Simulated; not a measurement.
Reactions of `[SbH2][TeH]`.

Computed with an electronic-structure code on PBE0-D4/def2-TZVP structures; ΔE is electronic, products minus reactants. CCSD(T)/CBS adds triple-zeta CCSD(T) − MP2 to the extrapolated MP2 energy (def2 sets, frozen cores). This one scheme is used for every species. DFT in def2-TZVPP. def2 core potentials past Kr. For I, Sb, Te outer-core shells are correlated without core-valence functions, which leaves a few kJ/mol of doubt a bond. Each species was taken in one conformer, which may not be the lowest.

```csv
reaction,CCSD(T)/CBS(def2) (kJ/mol)
`[SbH2][TeH]` + `CI` → `[TeH]CI` + stibine,?
`[SbH2][TeH]` + `N[SiH3]` → `[SiH3][NH][SbH2]` + H₂Te,91
`[SbH2][TeH]` + `C=NCO` → `C=NC[O][SbH2]` + H₂Te,80
`[SbH2][TeH]` + `COCCO` → `CO[CH2][SbH2]` + `OC[TeH]`,132
```

Problem. Fill in the missing values. (Estimate.)

Solution. The calculation gave: `[SbH2][TeH]` + `CI` → `[TeH]CI` + stibine: +124.2 kJ/mol.

Largest T1 diagnostic: 0.014, for `C=NC[O][SbH2]`.

Wall-clock times of runs on species here: PBE0-D4/def2-TZVP vibrational analysis (9 runs), 1.5 s to 2.7 min each. They ran on 2 to 4 threads of various AMD EPYC and Arm Neoverse processors (where recorded). Some shared hosts; development build.
